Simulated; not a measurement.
An input meant for Ag(CNMe)Cl (C₂H₃AgClN) (charge 0, singlet).

```yaml
crystal:
  periodic: [false, false, false]
  atoms:
    - {symbol: Ag, position_ang: [-0.007703, 0.013332, -2.797040]}
    - {symbol: C, position_ang: [-0.003352, 0.003948, -0.779759]}
    - {symbol: N, position_ang: [0.003518, -0.003025, 0.382808]}
    - {symbol: C, position_ang: [0.004228, -0.008301, 1.790288]}
    - {symbol: H, position_ang: [0.288338, 0.985286, 2.164921]}
    - {symbol: H, position_ang: [0.724126, -0.752947, 2.158426]}
    - {symbol: H, position_ang: [-0.999262, -0.261386, 2.160751]}
    - {symbol: Cl, position_ang: [-0.009904, 0.023093, -5.080405]}
basis:
  gaussian: {orbitals: def2-mTZVP}
total_charge: -2
magnetization: {spin_polarized: true, initial_magnetization: 0}
hamiltonian: {xc: {name: r2SCAN50}}
scf: {omitted_lower_state_checks: [starts]}
```

```sh
$ dft run in.yaml --threads 4 --pin off --events-out ev --progress --plain --max-ram 3916MiB
```

Shortened log:

```
Functional definition: r2SCAN50
1185 factors; integrals over basis functions are off by at most 1.1e-3 eV
mean field evaluation 1: about -20117.7696 eV, gradient 3.7e1 eV
mean field evaluation 2: about -20103.0318 eV, gradient 6.8e1 eV
mean field evaluation 4: about -20125.9637 eV, gradient 5.6e0 eV
mean field evaluation 8: about -20126.3458 eV, gradient 3.1e-1 eV
mean field evaluation 16: about -20126.3468 eV, gradient 7.8e-3 eV
mean field evaluation 32: about -20126.8983 eV, gradient 2.2e0 eV
a density is far from that of the atoms, so the factors are made again for it
1242 factors; integrals over basis functions are off by at most 7.2e-4 eV
mean field evaluation 64: about -20127.0924 eV, gradient 2.6e-5 eV
mean field -20127.09240346 eV, -739.6570031939 hartree, gradient 8.5e-6 eV, S^2 1.007455; 0 other end points of the search recorded, 0 dependent functions left out
reference -20127.09241612 eV, -739.6570036592 hartree; 30, 30 occupied and 91, 91 virtual orbitals, 1242 factors
Total energy: -20127.09241612 eV, -739.6570036592 hartree
Checks for a lower state left out: starts
```

In this input the charge is far from what the species holds (-2 typed, 0 meant). Self-consistency was reached. The result belongs to that input, not to the species as meant.

In the def2 sets Ag takes a core potential; there is no spin–orbit coupling. A multiply charged anion in the gas phase is held together partly by the finite basis. The highest occupied level of an anion often lies above zero with these methods, and sets without diffuse functions describe the outer electron poorly. The unrestricted singlet has broken spin symmetry (⟨S²⟩ up to 1.01).

Timing: the run behind this (8 atoms in its input) took 48 s of wall time on 4 threads of Arm Neoverse V2. The host was shared with other jobs. The program was a development build.
